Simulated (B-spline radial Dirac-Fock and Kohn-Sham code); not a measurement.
**X-ray emission lines of No⁹⁺**

System: the No⁹⁺ ion, configuration 1s2 2s2 2p6 3s2 3p6 3d10 4s2 4p6 4d10 4f14 5s2 5p6 5d10 5f7 6s2 6p6.

Calculated with a radial finite-basis atomic code, using multi-electron Dirac-Fock with separately optimised hole states, Breit and Lamb-shift corrections added in first order. A line energy is the difference of two single-hole energies; the list is a selection of electric-dipole transitions between resolved j subshells. Electron correlation is not included.

```
        line  energy (eV)  wavelength (Å)
        K-P3     149219.0        0.083089
        K-P2     149192.4        0.083104
        K-O3     148906.7        0.083263
        K-O2     148795.2        0.083325
 Kβ2' (K-N3)     147721.9        0.083931
Kβ2'' (K-N2)     147299.9        0.084171
  Kβ1 (K-M3)     143481.6        0.086411
  Kβ3 (K-M2)     141954.9        0.087341
  Kα1 (K-L3)     127345.9        0.097360
  Kα2 (K-L2)     120941.1         0.10252
       L1-P3      29253.5         0.42383
       L1-P2      29226.9         0.42421
 Lγ4 (L1-O3)      28941.2         0.42840
       L1-O2      28829.6         0.43006
       L2-P1      28217.1         0.43939
 Lγ6 (L2-O4)      28100.1         0.44122
       L2-O1      27764.6         0.44655
 Lγ3 (L1-N3)      27756.3         0.44669
 Lγ2 (L1-N2)      27334.3         0.45358
 Lγ1 (L2-N4)      27105.8         0.45741
 Lγ5 (L2-N1)      26150.6         0.47412
 Lβ3 (L1-M3)      23516.0         0.52723
 Lβ1 (L2-M4)      23222.3         0.53390
 Lβ4 (L1-M2)      21989.4         0.56384
       L3-P1      21812.3         0.56841
 Lβ5 (L3-O5)      21712.5         0.57103
       L3-O4      21695.4         0.57148
 Lβ7 (L3-O1)      21359.8         0.58045
 Lβ2 (L3-N5)      20775.0         0.59679
Lβ15 (L3-N4)      20701.0         0.59893
```
